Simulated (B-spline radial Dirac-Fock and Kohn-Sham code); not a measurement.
Calculated with a radial atomic solver, using Dirac-Fock densities.

Q: This computed X-ray form factor belongs to an atom or ion in its tabulated ground configuration. Which?

```
sin θ/λ (Å⁻¹)     f₀
         0.09  9.861
          0.1  9.829
         0.18  9.460
         0.25  8.997
         0.43  7.426
         0.75  4.579
         2.21  1.237
         2.64  1.069
         3.17  0.881
```

A: P⁵⁺, with 10 electrons in [He] 2s2 2p6. f₀ tends to the number of electrons as s goes to zero, which the first rows give only roughly, and the rate of fall reflects the nuclear charge, 15.

Q: This computed X-ray form factor belongs to an atom or ion in its tabulated ground configuration. Which?

| sin θ/λ (Å⁻¹) | f₀ |
| --- | --- |
| 0.1 | 14.679 |
| 0.15 | 14.297 |
| 0.6 | 8.824 |
| 0.7 | 7.950 |
| 0.9 | 6.702 |
| 1 | 6.224 |
| 1.4 | 4.592 |
| 2 | 2.722 |
| 2.5 | 1.883 |

A: Cr⁹⁺, with 15 electrons in [Ne] 3s2 3p3. f₀ tends to the number of electrons as s goes to zero, which the first rows give only roughly, and the rate of fall reflects the nuclear charge, 24.

Q: This computed X-ray form factor belongs to an atom or ion in its tabulated ground configuration. Which?

| sin θ/λ (Å⁻¹) | f₀ |
| --- | --- |
| 0.11 | 27.975 |
| 0.14 | 27.960 |
| 0.16 | 27.948 |
| 0.27 | 27.852 |
| 0.55 | 27.394 |
| 0.79 | 26.769 |
| 1.12 | 25.600 |
| 1.9 | 21.812 |
| 3.85 | 11.828 |

A: Mt⁸¹⁺, with 28 electrons in [Ar] 3d10. f₀ tends to the number of electrons as s goes to zero, which the first rows give only roughly, and the rate of fall reflects the nuclear charge, 109.
